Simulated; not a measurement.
Reactions of CH$_{5}$AlF$_{2}$OSi (`F[SiH](F)C[O][AlH2]`).

Program: an electronic-structure code. Geometries: PBE0-D4/def2-TZVP. ΔE: electronic, gas phase. CCSD(T)/CBS adds triple-zeta CCSD(T) − MP2 to the extrapolated MP2 energy (def2 sets, frozen cores). This one scheme is used for every species. Double bonds are as drawn, so ΔE can hold a change between cis and trans. For Ge outer-core shells are correlated without core-valence functions, which leaves a few kJ/mol of doubt a bond. Scalar relativity is left out up to krypton. Each species was taken in one conformer, which may not be the lowest.

Order these by ΔE at CCSD(T)/CBS, lowest first. (Estimate.)
A. `F[SiH](F)C[O][AlH2]` + H₂ → `C[SiH](F)F` + `[OH][AlH2]`
B. `F[SiH](F)C[O][AlH2]` + HCl → `F[SiH](F)Cl` + `C[O][AlH2]`
C. `F[SiH](F)C[O][AlH2]` + `O[SiH2][AlH2]` → `[AlH2][O][SiH2][AlH2]` + `OC[SiH](F)F`
D. `F[SiH](F)C[O][AlH2]` + `[SH][GeH3]` → `F[SiH](F)[S][GeH3]` + `C[O][AlH2]`
E. `F[SiH](F)C[O][AlH2]` + `NCN` → `NC[NH][AlH2]` + `OC[SiH](F)F`
F. `F[SiH](F)C[O][AlH2]` + `B/C=C/CC` → `CC/C=[CH]/[AlH2]` + `BOC[SiH](F)F`

A (-1.52 eV), B (-1.17 eV), D (-0.86 eV), C (-0.20 eV), F (+0.12 eV), E (+0.43 eV).

Largest T1 diagnostic: 0.013, for `BOC[SiH](F)F`.

Wall times of runs on species here (2 to 14 atoms): PBE0-D4/def2-TZVP relaxation (17 runs), 0.15 to 81 s each; PBE0-D4/def2-TZVP vibrational analysis (11 runs), 0.15 s to 3.2 min each. They ran on 2 to 4 threads of various AMD EPYC, Arm Neoverse and Intel Xeon processors (where recorded). Some hosts were shared, and the program was a development build.
